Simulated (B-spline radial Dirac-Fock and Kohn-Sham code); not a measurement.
**Core and valence levels of Fr¹⁶⁺**

System: Fr¹⁶⁺ in the configuration 1s2 2s2 2p6 3s2 3p6 3d10 4s2 4p6 4d10 4f14 5s2 5p6 5d3; nuclear rms radius 5.6951 fm (A = 223).

The run's input, task.json:

```json
{"items": [{
  "Z": 87,
  "q": 16,
  "cfg": [[1, 0, 2], [2, 0, 2], [2, 1, 6], [3, 0, 2], [3, 1, 6], [3, 2, 10], [4, 0, 2], [4, 1, 6], [4, 2, 10], [4, 3, 14], [5, 0, 2], [5, 1, 6], [5, 2, 3]],
  "A": 223,
  "rrms": 5.6951,
  "do": ["binding"]
}]}
```

Launch: `python xray_run.py task.json out`

These are calculated numbers from a radial B-spline solver; the model is ΔSCF Dirac-Fock with Breit, self-energy and vacuum polarisation, finite nucleus, configuration average. Electron correlation is not included. Energies are counted from the vacuum level.

All terms are in eV, carry their sign (relaxation lowers the binding energy) and add up to the binding energy; ⟨r⟩ is the mean radius of the orbital in the initial state.

| subshell | −ε (Koopmans) | relaxation | Gaunt | retardation | QED | binding energy | ⟨r⟩ (bohr) |
| --- | --- | --- | --- | --- | --- | --- | --- |
| 1s | 102158.8 | -90.99 | -437.37 | 41.79 | -210.12 | 101462.2 | 0.015 |
| 2s | 19109.1 | -51.32 | -51.60 | 3.91 | -33.55 | 18976.5 | 0.061 |
| 2p1/2 | 18374.6 | -56.67 | -87.50 | 8.72 | -1.78 | 18237.4 | 0.050 |
| 2p3/2 | 15461.3 | -51.66 | -57.00 | 13.12 | -4.10 | 15361.6 | 0.060 |
| 3s | 5027.9 | -25.76 | -9.99 | 0.73 | -7.89 | 4985.0 | 0.160 |
| 3p1/2 | 4696.6 | -27.15 | -17.10 | 1.44 | -0.64 | 4653.2 | 0.151 |
| 3p3/2 | 4027.4 | -24.45 | -10.73 | 2.61 | -1.07 | 3993.8 | 0.168 |
| 3d3/2 | 3497.2 | -27.82 | -7.67 | 0.74 | 0.57 | 3463.0 | 0.145 |
| 3d5/2 | 3358.8 | -26.90 | -5.35 | 0.81 | 0.22 | 3327.6 | 0.150 |
| 4s | 1492.4 | -8.11 | -2.29 | 0.18 | -2.05 | 1480.2 | 0.349 |
| 4p1/2 | 1344.6 | -8.19 | -3.95 | 0.33 | -0.12 | ? | 0.349 |
| 4p3/2 | 1172.5 | -6.86 | -2.27 | 0.62 | -0.24 | 1163.8 | 0.382 |
| 4d3/2 | 933.1 | -7.07 | -1.27 | 0.11 | 0.16 | 925.1 | 0.383 |
| 4d5/2 | 900.7 | -6.67 | -0.74 | 0.13 | 0.08 | 893.6 | 0.393 |
| 4f5/2 | 587.7 | -7.15 | 0.04 | -0.06 | 0.14 | 580.7 | 0.388 |
| 4f7/2 | 579.8 | -6.93 | 0.27 | -0.06 | 0.11 | 573.2 | 0.393 |
| 5s | 538.7 | -1.11 | -0.56 | 0.04 | -0.51 | 536.6 | 0.729 |
| 5p1/2 | 477.7 | -1.07 | -0.91 | 0.07 | -0.02 | 475.8 | 0.756 |
| 5p3/2 | 435.9 | -0.84 | -0.52 | 0.15 | -0.05 | 434.6 | 0.818 |
| 5d | 345.6 | -0.62 | -0.16 | 0.03 | 0.03 | 344.9 | 0.911 |

Q: Which binding energy belongs in the row of 4p1/2?

A: 1332.7 eV, the sum of the terms in that row (to rounding).

For the deepest level, K (1s), the Breit terms make up -0.390 % of the binding energy, QED -0.207 % and orbital relaxation -0.090 %.

Going to the tabulated ground configuration of the next ion removes an electron from O4,5 (5d), computed at 344.9 eV. NIST lists 349 ± 3 eV as the ionisation energy of this species (theoretical), +4.12 eV from the computed value. Where a p, d or f shell is open in either ion the computed value averages over both j values and all terms, while the table refers to the lowest levels; that difference holds spin-orbit splitting (largest in heavy or highly charged ions), term energies where several electrons share open shells, and correlation, and it can reach 10 % or more.
